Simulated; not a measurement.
One composition, many first guesses: WOF4. Multiplicity 1 throughout.

Level of theory: PBE0/def2-TZVP with def2 ECPs, restricted.

|  | start | first stationary point | final structure | point group | ΔE (kcal/mol) |
|---|---|---|---|---|---|
| A | pentagonal planar | saddle of order 2 (C2v; pentagonal planar; against the end: F–W 1.91/1.94 against 1.85 Å; sorted bond angles differing by up to 52°) | same bonds, square pyramidal, O at the apex | C4v | 0.0 |
| B | trigonal bipyramidal, trans F/O | minimum | same bonds, trigonal bipyramidal, trans F/O; against C: F–W 1.82/1.92 against 1.85 Å; sorted bond angles differing by up to 75° | C3v | 21.1 |
| C | square pyramidal, O at the apex, trans F/F, F/F | minimum | same bonds, square pyramidal, O at the apex | C4v | 0.0 |
| D | trigonal bipyramidal, trans F/F | minimum | same bonds, square pyramidal, O at the apex | C4v | 0.0 |
| E | pentagonal planar | saddle of order 2 (C2v; pentagonal planar; against the end: F–W 1.91/1.94 against 1.85 Å; sorted bond angles differing by up to 52°) | same bonds, square pyramidal, O at the apex | C4v | 0.0 |
| F | square pyramidal, F at the apex, trans F/F, F/O | minimum | same bonds, square pyramidal, O at the apex | C4v | 0.0 |

A symmetric start tends to keep its symmetry and may stop on a saddle point; such points were followed down their imaginary modes. ΔE is the electronic energy of the final structure above the lowest one found. Bonds are judged by distance (1.2 times the sum of covalent radii, 1.32 for bridging hydrogen, 1.5 where pieces are held stiffly; atoms across a flat four-ring of two O, N, S or halogen bridges, and doubly bridged s-block atoms, are not joined). An optimiser finds the nearest stationary point, so a lower structure may exist.
Spin–orbit coupling is left out, which matters for heavy atoms.
